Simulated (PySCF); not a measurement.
**Working with the constants of MgAt⁻**

RHF-CCSD(T) constants of MgAt⁻, ¹Σ⁺ (singlet), closed shell (PySCF, scalar-relativistic core potentials, basis sets Mg aug-cc-pVDZ, At aug-cc-pVDZ-PP with ECP60; masses 23.9850 and 209.9871 u):

```
ωe   : 149.9 cm⁻¹
ωexe : 1.3 cm⁻¹
Be   : 0.085168 cm⁻¹
αe   : 0.000878 cm⁻¹
```

**Question.** What force constant and bond length do these constants imply?

**Answer.** Reduced mass μred = 21.526 u; k = 5.8918×10⁻⁷·μred·ωe² (u, cm⁻¹, mdyn/Å) = 0.285 mdyn/Å; Re = √(16.8576/(μred·Be)) (u, cm⁻¹, Å) = 3.032 Å.

**Question.** Estimate the centrifugal constant D from the Kratzer relation and find the Dunham coefficient a1.

**Answer.** D = 4Be³/ωe² = 1.1e-07 cm⁻¹; a1 = −1 − αeωe/(6Be²) = -4.02.

Correlated steps freeze 5 core orbitals. Spin–orbit coupling is left out.
